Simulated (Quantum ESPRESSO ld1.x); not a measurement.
All-electron atom: Md31+ in [Xe] 4f14 5d2. Calculated with ld1.x of Quantum ESPRESSO 7.5: scalar-relativistic Kohn-Sham, revPBE, spin-unpolarised, spherical densities, point nucleus.

Normalised radial functions P(r) = r R(r), r in bohr:

```
   r/bohr * 5s (the largest magnitude, 1.59, reaches the edge; | marks zero)
0.0008425                             |  *
 0.001097                             |   *
 0.001417                             |    *
 0.001845                             |    *
 0.002403                             |     *
 0.003129                             |     *
 0.004074                             |     *
 0.005305                             |     *
 0.006908                             |    *
 0.008923                             |   *
  0.01162                             |*
  0.01513                           * |
   0.0197                       *     |
  0.02565                     *       |
   0.0334                    *        |
  0.04349                       *     |
  0.05618                             |*
  0.07316                             |        *
  0.09526                             |            *
    0.124                             |     *
   0.1615                     *       |
   0.2103           *                 |
   0.2739                  *          |
   0.3538                             |         *
   0.4606                             |                          *
   0.5998                             |                         *
    0.781                             |             *
    1.017                             |   *
    1.324                             |*
    1.724                             *
```

5s: eigenvalue -1285.5 eV, 4 radial nodes at r = 0.0128, 0.0542, 0.141, 0.316 bohr, <r> = 0.528 bohr, 90 % of the charge inside 0.736 bohr.

Run time: the calculation behind this took 0.69 s on one thread (processor not recorded).
